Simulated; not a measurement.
Computed with an electronic-structure code on PBE0-D4/def2-TZVP structures; ΔE is electronic, products minus reactants. CCSD(T)/CBS is the MP2 limit (def2-TZVPP, def2-QZVPP) plus CCSD(T) − MP2 in def2-TZVPP, frozen cores. This one scheme is used for every species. Functionals use def2-TZVPP. Each species was taken in one conformer, which may not be the lowest.

`C=[CH][Al]([F])[F]` + `C=CCS` → `C=CCSC=C` + `[F][AlH][F]`  (substitution at a C–Al bond)

`C=[CH][Al]([F])[F]`:

Cartesian coordinates in Å:
```
C 0.793 0.953 -0.650
C 0.252 -0.266 -0.590
Al -0.861 -0.766 0.887
F -1.555 -2.248 1.017
F -1.151 0.316 2.090
H 0.626 1.697 0.125
H 1.429 1.268 -1.474
H 0.467 -0.954 -1.405
```

`C=CCS`:

```xyz
10

C    -0.292   -0.779   -1.457
C     0.371   -0.195   -0.469
C    -0.163   -0.012    0.907
S    -0.378    1.737    1.371
H    -1.296   -1.167   -1.314
H     0.142   -0.887   -2.444
H     1.373    0.189   -0.647
H    -1.159   -0.450    0.998
H     0.476   -0.488    1.654
H     0.926    2.053    1.401
```

`C=CCSC=C`:

```xyz
14

C    -0.968    1.583   -1.293
C    -0.670    0.308   -1.507
C    -1.085   -0.804   -0.614
S     0.331   -1.666    0.133
C     1.031   -0.381    1.080
C     1.825   -0.580    2.126
H    -1.564    1.888   -0.438
H    -0.636    2.363   -1.967
H    -0.064    0.028   -2.365
H    -1.595   -1.591   -1.176
H    -1.759   -0.459    0.173
H     0.818    0.621    0.717
H     2.051   -1.572    2.500
H     2.285    0.261    2.630
```

`[F][AlH][F]`:

```xyz
4

F    -1.338    0.081   -0.914
Al    0.001   -0.020    0.025
F     1.284    0.924   -0.361
H     0.053   -0.985    1.249
```

```json
{"level": "PBE0-D4", "ΔE (kJ/mol)": "28.4"}
{"level": "B2PLYP", "ΔE (kJ/mol)": "34.7"}
{"level": "PBE0", "ΔE (kJ/mol)": "32.1"}
{"level": "HF/def2-QZVPP", "ΔE (kJ/mol)": "47.7"}
```

Question: What does CCSD(T)/CBS give? (Estimate.)

Answer: The calculation gave: +33.8 kJ/mol. The listed levels differ from it by -5.4, 0.9, -1.7, 13.9 kJ/mol.

Largest T1 diagnostic among the species: 0.013.

The D4 term adds −6.3 kJ/mol with B3LYP and −3.7 kJ/mol with PBE0; it sums over pairs of atoms, weighted by their polarisabilities, and B3LYP, whose exchange is more repulsive, gets the larger term. In def2-TZVPP, CCSD(T) changes the Hartree–Fock value by −12.4 kJ/mol (the triples alone add −3.9 kJ/mol) and MP2 changes it by −19.4 kJ/mol. From PBE to PBE0 (25 % exact exchange), in def2-TZVPP and without D4, ΔE moves by +4.4 kJ/mol.

B3LYP here is the variant with VWN-RPA as its local correlation; programs differ in this.

CCSD(T)/CBS has its own doubt, a few kJ/mol and more with outer-core shells, so smaller differences from it don't rank the levels.

Wall-clock times of runs on species here (4 to 14 atoms): PBE0-D4/def2-TZVPP single point (4 runs), 1.6 to 3 s each on 2 threads, plus one NVIDIA H100 GPU for one of the runs; CCSD(T)/def2-QZVPP single point, 11 s on one NVIDIA H100 GPU, with 2 threads; MP2/def2-QZVPP single point (3 runs), 7.5 to 20 s each on 2 threads, plus one NVIDIA H100 GPU for one of the runs; CCSD(T)/def2-TZVPP single point (4 runs), 7.5 to 84 s each on 2 threads, plus one NVIDIA H100 GPU for one of the runs; PBE0-D4/def2-TZVP relaxation (4 runs), 9.5 to 38 s each on 2 threads, plus one NVIDIA H100 GPU for one of the runs; PBE0-D4/def2-TZVP vibrational analysis (3 runs), 21 s to 1.9 min each on 2 threads. The processor was AMD EPYC 7R13 (where recorded). Some hosts and some GPUs were shared, so the times are rough. The program was a development build.
